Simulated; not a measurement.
Initial-state core-level shifts of the radon ion Rn3+ when its valence configuration changes from [Hg] 6p3. Calculated with a radial shooting solver on a logarithmic mesh with Libxc functionals: Dirac Kohn-Sham, PBE, spin-unpolarised, spherical densities, finite nucleus; open shells are shared between the two j in proportion to 2j + 1; Fermi nuclear charge, rms radius 5.6915 fm. Shifts are changes of the shell-averaged eigenvalues in eV (positive: less bound); the change of the density at the nucleus, which sets a Mossbauer isomer shift, is in e/bohr^3, on a base of 3.76e+06.

| valence | 2p | 3d | 4p | 4d | density at nucleus |
|---|---|---|---|---|---|
| [Xe] 4f14 5d10 6s1 6p4 | -1.721 | -1.737 | -1.736 | -1.732 | -588.4 |
| [Xe] 4f14 5d10 6p5 | -3.410 | -3.442 | -3.441 | -3.434 | -1194.5 |
| [Xe] 4f14 5d9 6s1 6p5 | -9.537 | -9.413 | -9.124 | -9.107 | -474.0 |
| [Xe] 4f14 5d8 6s2 6p5 | -15.805 | -15.507 | -14.899 | -14.870 | +304.4 |
| [Xe] 4f14 5d9 6s2 6p4 | -7.857 | -7.718 | -7.432 | -7.418 | +149.2 |
| [Xe] 4f13 5d10 6s2 6p4 | -26.015 | -28.512 | -23.582 | -22.893 | +491.6 |
| [Xe] 4f14 5d10 6s1.5 6p3.5 | -0.865 | -0.872 | -0.872 | -0.870 | -291.9 |
| [Xe] 4f13 5d10 6p6 | -29.352 | -31.886 | -26.949 | -26.253 | -794.7 |
| [Xe] 4f14 5d10 6s0.5 6p4.5 | -2.570 | -2.593 | -2.592 | -2.587 | -889.3 |

Run times: 10 timed runs behind this took 0.22 to 0.23 s of wall time each (median 0.23 s), on one thread (processor not recorded).
